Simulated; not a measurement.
Reactions of ClH$_{3}$O$_{3}$Si (`O[Si](O)(O)Cl`).

Gas-phase electronic energies from the program, PBE0-D4/def2-TZVP geometries. CCSD(T)/CBS is the MP2 limit (def2-TZVPP, def2-QZVPP) plus CCSD(T) − MP2 in def2-TZVPP, frozen cores. This one scheme is used for every species. Functionals use def2-TZVPP. For Br, Ge outer-core shells are correlated without core-valence functions, which leaves a few kJ/mol of doubt a bond. Scalar relativity is left out up to krypton. One conformer a species, not always the lowest. Close contacts that the SMILES don't draw, and that count in the energies: O···B 1.68 Å in `BCO`.

```
                                                              reaction  PBE-D4 (kJ/mol)  r2SCAN-D4 (kJ/mol)  ωB97X-V (kJ/mol)
           `O[Si](O)(O)Cl` + `C=C(F)Br` → `O[Si](O)(F)Cl` + `C=C(O)Br`              -47                 -49               -48
   `O[Si](O)(O)Cl` + `BC[SiH](F)Cl` → `O[Si](O)(Cl)[SiH](F)Cl` + `BCO`              220                 253               249
       `O[Si](O)(O)Cl` + `CCC[SiH2]O` → `O[SiH2]C[Si](O)(O)O` + `CCCl`               74                  80                80
`O[Si](O)(O)Cl` + `[CH3][GeH2][Cl]` → `O[Si](O)(Cl)[GeH2][Cl]` + CH₃OH              175                 199               195
```

Give the CCSD(T)/CBS values in the same order. (An estimate is asked.)

The program gave: -53, 261, 81, 203 kJ/mol.

Largest T1 diagnostic: 0.012, for `BCO`.

Wall-clock times of runs on species here (6 to 15 atoms): PBE-D4/def2-TZVPP single point (13 runs), 1.4 to 7.5 s each on 2 to 4 threads, plus one NVIDIA H100 GPU for 3 of the runs; PBE0-D4/def2-TZVP vibrational analysis (7 runs), 29 s to 1.8 min each on 2 to 4 threads. They ran on various AMD EPYC and Arm Neoverse processors (where recorded). Some hosts and some GPUs were shared, so the times are rough. The program was a development build.
